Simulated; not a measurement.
Input (CCSD(T)/aug-cc-pVDZ) for the isolated dianion [H₃B–BH₃]²⁻ at its B3LYP-D3(BJ)/def2-TZVP geometry. So small a dianion may be unbound to electron loss, with only the finite basis holding the extra charge, so the energy and forces apply to this basis alone:

Input:
```yaml
crystal:
  periodic: [false, false, false]
  atoms:
    - {symbol: B, position_ang: [-0.00276871, -0.00064845, 0.90671966]}
    - {symbol: H, position_ang: [1.16031926, 0.00200276, 1.41042327]}
    - {symbol: H, position_ang: [-0.58921149, 1.00608022, 1.40579906]}
    - {symbol: H, position_ang: [-0.58399556, -1.01110136, 1.40437239]}
    - {symbol: B, position_ang: [0.00276871, 0.00064845, -0.90671966]}
    - {symbol: H, position_ang: [0.58399556, 1.01110136, -1.40437239]}
    - {symbol: H, position_ang: [-1.16031926, -0.00200276, -1.41042327]}
    - {symbol: H, position_ang: [0.58921149, -1.00608022, -1.40579906]}
basis:
  gaussian:
    orbitals: aug-cc-pVDZ
total_charge: -2
magnetization: {spin_polarized: false}
correlation: {method: ccsd_t, electrons: outside_noble_gas}
output: {forces: true}
```

End of the output:

```
cycle  13  -8.70065533 eV  change   -1.3e-5 eV  update   1.5e-5
cycle  14  -8.70066676 eV  change   -1.1e-5 eV  update   6.6e-6
cycle  15  -8.70067297 eV  change   -6.2e-6 eV  update   2.6e-6
perturbative correction -0.31907309 eV, -0.0117257198 hartree
the calculation of the forces begins
Total energy: -1440.73617765 eV, -52.9460779626 hartree
Atom 0 at    -0.002769    -0.000648     0.906720 Å, force    -0.000890    -0.000208     0.291458 eV/Å
Atom 1 at     1.160319     0.002003     1.410423 Å, force     0.326223     0.000841     0.002988 eV/Å
Atom 2 at    -0.589211     1.006080     1.405799 Å, force    -0.163851     0.282102     0.001693 eV/Å
Atom 3 at    -0.583996    -1.011101     1.404372 Å, force    -0.162390    -0.282947     0.001293 eV/Å
Atom 4 at     0.002769     0.000648    -0.906720 Å, force     0.000890     0.000208    -0.291458 eV/Å
Atom 5 at     0.583996     1.011101    -1.404372 Å, force     0.162390     0.282947    -0.001293 eV/Å
Atom 6 at    -1.160319    -0.002003    -1.410423 Å, force    -0.326223    -0.000841    -0.002988 eV/Å
Atom 7 at     0.589211    -1.006080    -1.405799 Å, force     0.163851    -0.282102    -0.001693 eV/Å
Dipole moment:     0.000000    -0.000000    -0.000000 e Å
```
